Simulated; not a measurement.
Rn3+, configuration [Hg] 6p3. Calculated with a radial shooting solver on a logarithmic mesh with Libxc functionals: scalar-relativistic Kohn-Sham, r2SCAN, spin-polarised, spherical densities, finite nucleus; open shells are filled with parallel spins first (spin-orbit coupling, left out, can overturn this in heavy ions); meta-GGA in the generalised Kohn-Sham scheme; Fermi nuclear charge, rms radius 5.6915 fm. Some entries of the table are withheld. Estimate them.

orbital  occ.  eigenvalue (hartree)  <1/r> (bohr^-1)  <r^2> (bohr^2)
1s up       1             -3627.186            109.2       0.0003154
1s down     1             -3627.181            109.2       0.0003154
2s up       1             -662.6768            25.72        0.004752
2s down     1             -662.6762            25.72        0.004752
2p up       3             -562.1751            22.18        0.004120
2p down     3             -562.1725            22.18        0.004120
3s up       1             -163.8799            9.532         0.03043
3s down     1             -163.8784            9.532         0.03043
3p up       3             -135.3473            8.514         0.03193
3p down     3             -135.3452            8.514         0.03193
3d up       5             -107.9058            7.947         0.02653
3d down     5             -107.9036            7.947         0.02653
4s up       1             -40.23739            4.122          0.1434
4s down     1             -40.23314            4.121          0.1433
4p up       3             -30.85771            3.683          0.1650
4p down     3             -30.85344            3.683          0.1650
4d up       5             -20.48692            3.318          0.1830
4d down     5             -20.48202            3.319          0.1830
4f up       7              -9.20439            2.950          0.1964
4f down     7              -9.19885            2.950          0.1962
5s up       1              -8.69107            1.783          0.6642
5s down     1              -8.67833            1.781          0.6653
5p up       3              -5.95390            1.541          0.8530
5p down     3              -5.94545            1.540          0.8523
5d up       5              -2.88769            1.224           1.319
5d down     5              -2.87109            1.232           1.291
6s up       1                   (1)           0.7203           3.592
6s down     1                   (2)           0.7425           3.451
6p up       3              -1.32969              (3)           5.144
6p down     0              -1.18154              (4)           5.066

Answer. 
(1) 6s up eigenvalue (hartree): -1.94004
(2) 6s down eigenvalue (hartree): -1.81840
(3) 6p up <1/r> (bohr^-1): 0.5917
(4) 6p down <1/r> (bohr^-1): 0.6011

The calculation behind this needed 0.25 s on one thread of Arm Neoverse V2. The host was shared with other jobs, which can slow a run.
